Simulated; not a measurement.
Reactions of CH4BBrO, SMILES `CB(O)Br`.

Computed with an electronic-structure code on PBE0-D4/def2-TZVP structures; ΔE is electronic, products minus reactants. CBS: MP2 limit from def2 TZ/QZ plus the TZ coupled-cluster correction, frozen cores. This one scheme is used for every species. Functionals use def2-TZVPP. B3LYP here is the variant with VWN-RPA as its local correlation; programs differ in this. Elements past krypton have def2 core potentials. For Br, Cd, Ge, Sc, Ti outer-core shells are correlated without core-valence functions, which leaves a few kJ/mol of doubt a bond. Scalar relativity is left out up to krypton. One conformer a species, not always the lowest.

```json
{"reaction": "`CB(O)Br` + `N[BH][GeH3]` → `CB(N)Br` + `O[BH][GeH3]`", "PBE0-D4 (eV)": "0.22", "B3LYP-D4 (eV)": "0.21"}
{"reaction": "`CB(O)Br` + `CC(=O)C(=N)Br` → `OB(Br)Br` + `CC(=N)C(C)=O`", "PBE0-D4 (eV)": "-0.71", "B3LYP-D4 (eV)": "-0.66"}
{"reaction": "`CB(O)Br` + `CO[SiH](C)[GeH3]` → `COB(O)Br` + `C[SiH](C)[GeH3]`", "PBE0-D4 (eV)": "-0.27", "B3LYP-D4 (eV)": "-0.23"}
{"reaction": "`CB(O)Br` + `C[N](C)[Sc]([NH2])[NH2]` → `CN(C)B(O)Br` + `[CH3][Sc]([NH2])[NH2]`", "PBE0-D4 (eV)": "0.14", "B3LYP-D4 (eV)": "0.17"}
{"reaction": "`CB(O)Br` + `[NH2][Cd][OH]` → `CB(O)O` + `[NH2][Cd][Br]`", "PBE0-D4 (eV)": "-1.80", "B3LYP-D4 (eV)": "-1.78"}
{"reaction": "`CB(O)Br` + H–F → `CB(O)F` + HBr", "PBE0-D4 (eV)": "-0.61", "B3LYP-D4 (eV)": "-0.71"}
{"reaction": "`CB(O)Br` + `BB(C)OC` → `COB(C)Br` + `BB(C)O`", "PBE0-D4 (eV)": "0.04", "B3LYP-D4 (eV)": "0.03"}
{"reaction": "`CB(O)Br` + `[F][Ti]([SH])([Cl])[Cl]` → `CB(S)Br` + `[OH][Ti]([F])([Cl])[Cl]`", "PBE0-D4 (eV)": "0.26", "B3LYP-D4 (eV)": "0.28"}
{"reaction": "`CB(O)Br` + `CC[BH][GeH3]` → `CCB(O)Br` + `C[BH][GeH3]`", "PBE0-D4 (eV)": "0.12", "B3LYP-D4 (eV)": "0.12"}
{"reaction": "`CB(O)Br` + `O=C(O)O[SiH3]` → `OB(Br)O[SiH3]` + acetic acid", "PBE0-D4 (eV)": "-1.02", "B3LYP-D4 (eV)": "-1.11"}
```

Q: Give the CCSD(T)/CBS values in the same order. (Best estimate.)

A: The calculation gave: 0.21, -0.76, -0.23, 0.12, -1.76, -0.59, 0.02, 0.28, 0.11, -1.12 eV.

Largest T1 diagnostic: 0.026, for `[F][Ti]([SH])([Cl])[Cl]`, so its coupled-cluster energy is less sure.

Wall times of runs on species here (2 to 16 atoms): PBE0-D4/def2-TZVPP single point (31 runs), 0.15 to 7.5 s each on 2 to 8 threads, plus one NVIDIA H100 GPU for 3 of the runs; PBE0-D4/def2-TZVP vibrational analysis (27 runs), 1.2 s to 5.1 min each on 2 to 8 threads, plus one NVIDIA H100 GPU for 3 of the runs. They ran on various AMD EPYC, Arm Neoverse and Intel Xeon processors (where recorded). Some hosts and some GPUs were shared with other jobs. The program was a development build.
